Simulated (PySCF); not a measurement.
Isomers of C7H13FSi2, mass 172.054 u with the commonest isotopes. Method used: PBE0/pcSseg-1 in PySCF (dipole) on a GFN2-xTB geometry, gas phase. One conformer each, none proved a minimum here; rigid rotors.

Question: Order these by radius of gyration √(Σ m r²/M), smallest first.
A. `[CH:1]#[C:2][CH2:3][CH2:4][Si:5]1([CH2:6][F:7])[CH2:8][SiH2:9][CH2:10]1` with C2–C3–C4–Si5 57°, C3–C4–Si5–C6 37°, C4–Si5–C6–F7 47°
B. `[CH2:1]=[CH:2][Si@@H:3]1[CH2:4][CH:5]=[C:6]([SiH2:7][CH3:8])[C@@H:9]1[F:10]` with C1–C2–Si3–C4 -126°, C5–C6–Si7–C8 3°, C2–Si3–C4–C5 -104°, Si3–C4–C5–C6 -7°, C5–C6–C9–F10 131°, C2–Si3–C9–C6 106°
C. `[CH:1]#[C:2][Si@@H:3]([CH3:4])[CH2:5][C@H:6]1[CH2:7][CH2:8][Si@@H:9]1[F:10]` with C2–Si3–C5–C6 -177°, Si3–C5–C6–C7 -177°, C5–C6–C7–C8 137°, C6–C7–C8–Si9 -13°, C7–C8–Si9–F10 122°, C5–C6–Si9–C8 -130°

Answer: A (2.448 Å), B (2.610 Å), C (2.731 Å).

Question: Order these by rotational constant A, largest first.
A. `[CH2:1]=[CH:2][Si@@H:3]1[CH2:4][CH:5]=[C:6]([SiH2:7][CH3:8])[C@@H:9]1[F:10]` with C1–C2–Si3–C4 -126°, C5–C6–Si7–C8 3°, C2–Si3–C4–C5 -104°, Si3–C4–C5–C6 -7°, C5–C6–C9–F10 131°, C2–Si3–C9–C6 106°
B. `[CH:1]#[C:2][CH2:3][CH2:4][Si:5]1([CH2:6][F:7])[CH2:8][SiH2:9][CH2:10]1` with C2–C3–C4–Si5 57°, C3–C4–Si5–C6 37°, C4–Si5–C6–F7 47°
C. `[CH:1]#[C:2][Si@@H:3]([CH3:4])[CH2:5][C@H:6]1[CH2:7][CH2:8][Si@@H:9]1[F:10]` with C2–Si3–C5–C6 -177°, Si3–C5–C6–C7 -177°, C5–C6–C7–C8 137°, C6–C7–C8–Si9 -13°, C7–C8–Si9–F10 122°, C5–C6–Si9–C8 -130°

Answer: A (2012 MHz), C (1736 MHz), B (1261 MHz).

Question: Order these by rotational constant C, largest first.
A. `[CH:1]#[C:2][Si@@H:3]([CH3:4])[CH2:5][C@H:6]1[CH2:7][CH2:8][Si@@H:9]1[F:10]` with C2–Si3–C5–C6 -177°, Si3–C5–C6–C7 -177°, C5–C6–C7–C8 137°, C6–C7–C8–Si9 -13°, C7–C8–Si9–F10 122°, C5–C6–Si9–C8 -130°
B. `[CH2:1]=[CH:2][Si@@H:3]1[CH2:4][CH:5]=[C:6]([SiH2:7][CH3:8])[C@@H:9]1[F:10]` with C1–C2–Si3–C4 -126°, C5–C6–Si7–C8 3°, C2–Si3–C4–C5 -104°, Si3–C4–C5–C6 -7°, C5–C6–C9–F10 131°, C2–Si3–C9–C6 106°
C. `[CH:1]#[C:2][CH2:3][CH2:4][Si:5]1([CH2:6][F:7])[CH2:8][SiH2:9][CH2:10]1` with C2–C3–C4–Si5 57°, C3–C4–Si5–C6 37°, C4–Si5–C6–F7 47°

Answer: C (551.0 MHz), B (453.0 MHz), A (422.2 MHz).

```csv
SMILES,point group,Ia (u·Å²),Ib (u·Å²),Ic (u·Å²),κ,μa (D),μb (D),μc (D)
C#CCC[Si]1(CF)C[SiH2]C1,C1,400.93,744.78,917.24,-0.64,0.29,1.00,0.05
C#C[Si@@H](C)C[C@H]1CC[Si@@H]1F,C1,291.04,1079.14,1197.00,-0.93,0.21,1.69,0.41
C=C[Si@@H]1CC=C([SiH2]C)[C@@H]1F,C1,251.17,977.96,1115.53,-0.92,0.65,2.25,0.07
```

Cost: 3 timed runs behind this (PBE0/pcSseg-1 NMR shielding; inputs of 23 atoms) took 66 s to 2.5 min of wall time each, on one thread of Arm Neoverse N1 or Arm Neoverse V2. The hosts were shared with other jobs.
